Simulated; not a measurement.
All-electron atom: Fr in [Rn] 7s1.

Calculated with a radial shooting solver on a logarithmic mesh with Libxc functionals: scalar-relativistic Kohn-Sham, r2SCAN, spin-polarised, spherical densities, finite nucleus; open shells are filled with parallel spins first (spin-orbit coupling, left out, can overturn this in heavy ions); meta-GGA in the generalised Kohn-Sham scheme; Fermi nuclear charge, rms radius 5.6951 fm.

Energy parts (eV):
total: -659911.90
kinetic: 759149.33
electron-nucleus: -1657055.75
Hartree: 249651.06
exchange-correlation: -11656.54

Orbitals (lengths in bohr, moments of r in powers of bohr; r(90%) holds 90 % of the orbital's charge):
| orbital | occ. | eigenvalue (eV) | r(90%) |
|---|---|---|---|
| 1s up | 1 | -101428.2 | 0.0273 |
| 1s down | 1 | -101428.2 | 0.0273 |
| 2s up | 1 | -18589.36 | 0.0970 |
| 2s down | 1 | -18589.36 | 0.0970 |
| 2p up | 3 | -15716.87 | 0.0935 |
| 2p down | 3 | -15716.87 | 0.0935 |
| 3s up | 1 | -4598.992 | 0.235 |
| 3s down | 1 | -4598.990 | 0.235 |
| 3p up | 3 | -3786.215 | 0.245 |
| 3p down | 3 | -3786.213 | 0.245 |
| 3d up | 5 | -3016.913 | 0.230 |
| 3d down | 5 | -3016.912 | 0.230 |
| 4s up | 1 | -1120.694 | 0.501 |
| 4s down | 1 | -1120.689 | 0.501 |
| 4p up | 3 | -853.6134 | 0.541 |
| 4p down | 3 | -853.6081 | 0.541 |
| 4d up | 5 | -562.3445 | 0.580 |
| 4d down | 5 | -562.3385 | 0.580 |
| 4f up | 7 | -246.7375 | 0.621 |
| 4f down | 7 | -246.7318 | 0.621 |
| 5s up | 1 | -225.4612 | 1.06 |
| 5s down | 1 | -225.4537 | 1.06 |
| 5p up | 3 | -146.7174 | 1.21 |
| 5p down | 3 | -146.7070 | 1.21 |
| 5d up | 5 | -58.9322 | 1.52 |
| 5d down | 5 | -58.9072 | 1.52 |
| 6s up | 1 | -29.2560 | 2.55 |
| 6s down | 1 | -29.2317 | 2.55 |
| 6p up | 3 | -12.6791 | 3.33 |
| 6p down | 3 | -12.6333 | 3.29 |
| 7s up | 1 | -2.4343 | 8.07 |

The highest occupied level is 7s up at -2.434 eV. The spin density at the nucleus is 53.88 e/bohr^3 (1s 0.26, 2s 0.08, 3s 0.04, 4s 0.00, 5s 0.11, 6s 2.02, 7s 51.37).

The run behind this took 0.38 s on one thread (processor not recorded).
